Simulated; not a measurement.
```xyz
13

C     1.110   -0.141   -1.740
Si    0.537   -0.449   -0.014
F     1.692   -1.284    0.708
C    -0.259    0.849    1.061
C    -1.458   -0.123    0.993
O    -0.944   -1.173    0.131
H     2.075    0.371   -1.748
H     0.387    0.466   -2.288
H     1.229   -1.091   -2.269
H     0.153    0.986    2.060
H    -0.449    1.821    0.609
H    -2.347    0.315    0.534
H    -1.728   -0.549    1.962
```

Total charge 0; spin multiplicity 1.

Task: List the PBE/def2-TZVPP orbital energies in eV. (Estimate.)

Result: the program gave: Occupied: -1780.45, -659.62, -510.01, -270.48, -268.78, -268.75, -138.03, -94.82, -94.79, -94.71, -29.35, -25.32, -18.29, -17.57, -15.33, -12.57, -11.85, -11.62, -11.04, -10.42, -10.15, -9.97, -9.86, -9.20, -8.98, -7.43, -7.04, -6.63. Lowest empty: 0.22, 0.31, 0.65, 1.02, 1.41, 1.80, 2.15, 2.25.
